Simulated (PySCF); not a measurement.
Excitation energy of Ra by level of theory

Ra [Rn] 7s2 (1S) → Ra [Rn] 6d2 (3F), as a difference of total energies. Calculation: PySCF 2.14, in aug-cc-pVTZ-X2C (10s9p7d4f, 100 functions); the spin-free X2C one-electron Hamiltonian (Gaussian nucleus). The calculations carry no spin-orbit coupling.

```json
{"method": "UHF", "excitation energy (eV)": "3.349"}
{"method": "B3LYP", "excitation energy (eV)": "3.429"}
{"method": "r2SCAN0", "excitation energy (eV)": "3.058"}
```
